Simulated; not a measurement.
**Which method gave which barrier?**

Saddle point of CH₈AsBO, closed shell (CH₅BO ([BH2][O][CH3]) + AsH₃ → BAsH₄ ([BH2][AsH2]) + CH₄O ([CH3][OH]) (still joined by a long B–O bond); bonds formed: B1–As7, O2–H6; bonds broken: H6–As7; bonds weakened to dative contacts: B1–O2), PBE0-D4/def2-TZVP structure:

| atom | x (Å) | y (Å) | z (Å) |
| --- | --- | --- | --- |
| B1 | -0.2096 | 0.5454 | 1.0221 |
| O2 | 0.3590 | -0.7947 | 0.5705 |
| C3 | -0.5064 | -1.5838 | -0.2273 |
| H4 | -1.3930 | 0.6611 | 0.8662 |
| H5 | 0.3013 | 0.9311 | 2.0317 |
| H6 | 0.7154 | 0.2653 | -0.0895 |
| As7 | 0.5686 | 2.0545 | -0.4633 |
| H8 | -1.3857 | -1.8686 | 0.3550 |
| H9 | 0.0381 | -2.4755 | -0.5382 |
| H10 | -0.8386 | -1.0334 | -1.1152 |
| H11 | 2.0677 | 1.8131 | -0.5652 |
| H12 | 0.2835 | 1.4854 | -1.8471 |

Program: an electronic-structure code. Basis: def2-TZVPP, with def2-QZVPP for the basis limit. Cores are frozen in the correlated methods. Filled d shells of the heavier atoms are correlated. The def2 sets are not built for correlating such inner shells, so the correlated values are less sure here. B3LYP uses VWN-RPA correlation. Extrapolation: Hartree–Fock as exp(−7.88 √X), correlation as X^−2.97. Four methods, as single points on the PBE0-D4 structures, gave these electronic barriers from the start structure: 1.291, 1.524, 1.729, 2.609 eV.

Question: The methods were, in alphabetical order, B3LYP-D4, HF, MP2, PBE-D4. Which gave which? (A judgement: the text doesn't fix the answer.)

Answer: The calculation gives: PBE-D4 1.291; MP2 1.524; B3LYP-D4 1.729; HF 2.609 eV. For comparison, CCSD(T) at an estimated basis limit (MP2 extrapolated from triple and quadruple zeta, plus CCSD(T) − MP2 in triple zeta) gives 1.666 eV.

T1 diagnostic: at most 0.013.

Labels in which every atom is bracketed show which atoms are joined, not bond orders.

For scale, one of the runs: CCSD(T)/def2-TZVPP, 253 basis functions, launched by `dft run in.yaml --threads 8 --pin off --events-out ev --progress --plain --max-ram 19148MiB`. The run took 2.2 min on 8 CPU threads of an Intel Xeon (shared host), with 5.8 GiB of host memory at its peak.
